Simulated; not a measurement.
Reaction (ligand exchange at a B–C bond): `F/C=C(\Cl)BS` + `BS` → `BSBS` + `F/C=C/Cl`

Isolated molecules relaxed with PBE0-D4/def2-TZVP; ΔE leaves out vibrations. CBS: MP2 limit from def2 TZ/QZ plus the TZ coupled-cluster correction, frozen cores. This one scheme is used for every species. Double bonds are as drawn, so ΔE can hold a change between cis and trans. Functionals use def2-TZVPP. B3LYP here is the variant with VWN-RPA as its local correlation; programs differ in this. Each species was taken in one conformer, which may not be the lowest.

`F/C=C(\Cl)BS`:

```xyz
9

F     2.420   -0.296    1.488
C     1.517   -0.371    0.531
C     0.296    0.164    0.614
Cl   -0.168    1.013    2.044
B    -0.657    0.002   -0.574
S    -2.290    0.699   -0.502
H     1.857   -0.914   -0.343
H    -0.287   -0.594   -1.538
H    -2.688    0.298   -1.720
```

`BS`:

Cartesian coordinates in Å:
```
B -0.442 0.059 0.370
S 1.268 -0.024 -0.058
H -0.681 0.231 1.525
H -1.294 -0.050 -0.454
H 1.150 -0.216 -1.383
```

`BSBS`:

Z-matrix (Å, degrees):
```
B
S 1 1.784
H 1 1.191 2 120.7
H 1 1.192 2 116.5 3 -180.0
B 2 1.815 1 102.6 3 0.0
S 5 1.780 2 117.5 1 -180.0
H 5 1.189 2 120.8 1 0.0
H 6 1.343 5 96.8 2 -180.0
```

`F/C=C/Cl`:

```xyz
6

F     0.898   -0.532    1.486
C     0.027   -0.496    0.478
C     0.046    0.495   -0.394
Cl   -1.065    0.558   -1.697
H    -0.659   -1.334    0.463
H     0.754    1.310   -0.335
```

| level | ΔE (eV) |
| --- | --- |
| r2SCAN-D4 | -0.04 |
| B3LYP-D4 | -0.05 |
| ωB97X-V | -0.09 |
| r2SCAN | -0.04 |
| PBE0 | -0.10 |
| B3LYP | -0.09 |
| SCS-MP2/def2-TZVPP | -0.10 |
| CCSD/def2-TZVPP | -0.10 |

Problem. What does CCSD(T)/CBS give? (Estimate.)

Solution. The calculation gave: -0.10 eV. The listed levels differ from it by 0.06, 0.05, 0.01, 0.06, 0.00, 0.01, 0.00, 0.00 eV.

Largest T1 diagnostic among the species: 0.015.

The D4 term adds +0.04 eV with B3LYP and +0.02 eV with PBE0; it sums over pairs of atoms, weighted by their polarisabilities, and B3LYP, whose exchange is more repulsive, gets the larger term. In def2-TZVPP, CCSD(T) changes the Hartree–Fock value by +0.06 eV (the triples alone add +0.01 eV) and MP2 changes it by +0.06 eV.

CCSD(T)/CBS has its own doubt, a few kJ/mol and more with outer-core shells, so smaller differences from it don't rank the levels.

Wall-clock times of runs on species here (5 to 9 atoms): PBE0-D4/def2-TZVPP single point (4 runs), 0.55 to 3.6 s each on 2 to 4 threads; B3LYP-D4/def2-TZVPP single point (4 runs), 0.75 to 5.5 s each on 2 to 4 threads; r2SCAN-D4/def2-TZVPP single point (4 runs), 1.2 to 6 s each on 2 to 4 threads; PBE0-D4/def2-TZVP relaxation (4 runs), 4.1 to 38 s each on 2 to 4 threads; CCSD(T)/def2-TZVPP single point (4 runs), 1.5 s to 3.1 min each on 2 to 4 threads; PBE0-D4/def2-TZVP vibrational analysis (3 runs), 8 to 89 s each on 2 threads. They ran on various AMD EPYC, Arm Neoverse and Intel Xeon processors (where recorded). Some hosts were shared with other jobs. The program was a development build.
